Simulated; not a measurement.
A set of 12 reactions (group exchange), with CCSD(T)/CBS values in kJ/mol:

```
                                                                         reaction     ΔE
`[SiH3][AlH][SH]` + `F[C]1=[CH][GeH2]1` → `F[C]1=[CH][GeH]1[SiH3]` + `[AlH2][SH]`  -16.1
          `C[SiH](S)CS` + `C=[C](F)[AlH][OH]` → `C[SiH](S)[AlH][OH]` + `C=C(F)CS`   37.0
                             `F[C@H]1B[C@@H]1Cl` + CH₄ → `C[C@H]1B[C@@H]1F` + HCl  -33.0
                   `[F][GeH2][O]C(F)(F)F` + `BC` → `C[BH][GeH2][F]` + `OC(F)(F)F`   45.0
                                  `CB(F)F` + `C#C[SiH3]` → `C#C[SiH2]B(C)F` + H–F  181.5
                              `F[SiH]([AlH2])S` + `BO` → `OB[SiH](F)[AlH2]` + H₂S   93.8
                                `N[SiH2]C(O)(F)F` + CH₄ → `C[SiH2]C(O)(F)F` + NH₃   54.9
                            `CO[CH2][AlH][CH3]` + BH₃ → `[BH2][AlH][CH2]OC` + CH₄   22.5
                            `CB(N)[SiH3]` + `[SbH3]` → `N[B]([SiH3])[SbH2]` + CH₄  -20.8
          `O[SiH2]O[SiH2]F` + `[SiH3][GeH3]` → `F[SiH2][GeH2][SiH3]` + `O[SiH2]O`  115.0
                     `C[O][SnH]([OH])[OH]` + CH₄ → `[CH3][SnH]([OH])[OH]` + CH₃OH   41.2
                            `BC(C)F` + `CC[NH][AlH2]` → `CC(F)[BH][AlH2]` + `CCN`  101.2
```

Computed with an electronic-structure code on PBE0-D4/def2-TZVP structures; ΔE is electronic, products minus reactants. CCSD(T)/CBS adds triple-zeta CCSD(T) − MP2 to the extrapolated MP2 energy (def2 sets, frozen cores). This one scheme is used for every species. Functionals use def2-TZVPP. def2 core potentials past Kr. For Ge, Sb, Sn outer-core shells are correlated without core-valence functions, which leaves a few kJ/mol of doubt a bond. Scalar relativity is left out up to krypton. Each species was taken in one conformer, which may not be the lowest. Close contacts that the SMILES don't draw, and that count in the energies: Al···S 2.63 Å in `C[SiH](S)[AlH][OH]`; S···Al 2.53 Å in `F[SiH]([AlH2])S`; Al···F 2.07 Å in `CC(F)[BH][AlH2]`.

Give the mean, mean absolute and largest difference (level minus CCSD(T)/CBS, kJ/mol) for: PBE-D4, PBE0-D4, ωB97X-V, B2PLYP, PBE, r2SCAN, HF/def2-TZVPP, MP2/def2-TZVPP, SCS-MP2/def2-TZVPP, CCSD/def2-TZVPP, CCSD(T)/def2-TZVPP, HF/def2-QZVPP, SCS-MP2/def2-QZVPP, HF/CBS(def2). (Best estimate.)

The program gave:
```
             level  mean  mean absolute  largest
            PBE-D4  -8.3           11.6    -32.2
           PBE0-D4  -5.2            8.0    -18.0
           ωB97X-V   1.8            3.3     10.9
            B2PLYP   4.4            4.7     13.6
               PBE  -7.7           11.4    -31.1
            r2SCAN  -0.3            6.6    -18.5
     HF/def2-TZVPP  14.2           17.2     36.2
    MP2/def2-TZVPP   3.9            5.2     11.9
SCS-MP2/def2-TZVPP   6.0            6.4     13.2
   CCSD/def2-TZVPP   2.5            4.6      9.5
CCSD(T)/def2-TZVPP   1.0            2.6      5.7
     HF/def2-QZVPP  15.0           18.1     36.6
SCS-MP2/def2-QZVPP   5.8            6.3     12.9
      HF/CBS(def2)  15.1           18.2     36.7
```

The largest T1 diagnostic in the set is 0.014, for `N[B]([SiH3])[SbH2]` (customary mark 0.02).

CCSD(T)/CBS is a level of theory with its own doubt, and the functionals carry their triple-zeta basis error, so these figures describe this set and don't rank the functionals.

Wall-clock times of runs on species here (2 to 14 atoms): PBE-D4/def2-TZVPP single point (44 runs), 0.2 to 6 s each on 2 to 4 threads; PBE0-D4/def2-TZVPP single point (44 runs), 0.15 to 9 s each on 2 to 4 threads; CCSD(T)/def2-QZVPP single point (11 runs), 0.75 to 87 s each on 2 threads, plus one NVIDIA H100 GPU for one of the runs; MP2/def2-QZVPP single point (33 runs), 4.9 to 47 s each on 2 to 4 threads, plus one NVIDIA H100 GPU for one of the runs; PBE0-D4/def2-TZVP vibrational analysis (34 runs), 1.2 s to 3.9 min each on 2 to 4 threads; CCSD(T)/def2-TZVPP single point (44 runs), 0.25 s to 12 min each on 2 to 4 threads, plus one NVIDIA H100 GPU for one of the runs. They ran on various AMD EPYC, Arm Neoverse and Intel Xeon processors (where recorded). Some hosts and some GPUs were shared, so the times are rough. The program was a development build.
